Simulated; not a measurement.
Consider the formal exchange of groups at a Ga–N bond: `C[N](C)[Ga]([NH2])[OH]` + `BC` → `C[BH][Ga]([NH2])[OH]` + dimethylamine.

Isolated molecules relaxed with PBE0-D4/def2-TZVP; ΔE leaves out vibrations. CBS: MP2 limit from def2 TZ/QZ plus the TZ coupled-cluster correction, frozen cores. This one scheme is used for every species. DFT in def2-TZVPP. For Ga outer-core shells are correlated without core-valence functions, which leaves a few kJ/mol of doubt a bond. Scalar relativity is left out up to krypton. Each species was taken in one conformer, which may not be the lowest.

| level | ΔE (kcal/mol) |
| --- | --- |
| PBE-D4 | 6.0 |
| r2SCAN-D4 | 8.3 |
| PBE0-D4 | 7.1 |
| ωB97X-V | 8.8 |
| r2SCAN | 7.9 |
| CCSD/def2-TZVPP | 10.1 |
| CCSD(T)/def2-TZVPP | 10.3 |
| HF/def2-QZVPP | 10.3 |

Question: What does CCSD(T)/CBS give? (An estimate is asked.)

Answer: The calculation gave: +9.3 kcal/mol. The listed levels differ from it by -3.3, -1.0, -2.2, -0.5, -1.4, 0.8, 1.0, 1.0 kcal/mol.

Largest T1 diagnostic among the species: 0.013.

The D4 term adds +1.8 kcal/mol with B3LYP and +1.0 kcal/mol with PBE0; it sums over pairs of atoms, weighted by their polarisabilities, and B3LYP, whose exchange is more repulsive, gets the larger term. From PBE to PBE0 (25 % exact exchange), in def2-TZVPP and without D4, ΔE moves by +1.3 kcal/mol.

B3LYP here is the variant with VWN-RPA as its local correlation; programs differ in this.

CCSD(T)/CBS has its own doubt, a few kJ/mol and more with outer-core shells, so smaller differences from it don't rank the levels.

Wall-clock times of runs on species here (7 to 15 atoms): PBE0-D4/def2-TZVPP single point (4 runs), 1.3 to 5.5 s each on 2 threads, plus one NVIDIA H100 GPU for one of the runs; PBE0-D4/def2-TZVP vibrational analysis (3 runs), 38 to 67 s each on 2 threads, plus one NVIDIA H100 GPU for one of the runs. The processor was AMD EPYC 7R13 (where recorded). Some hosts and some GPUs were shared, and the program was a development build.
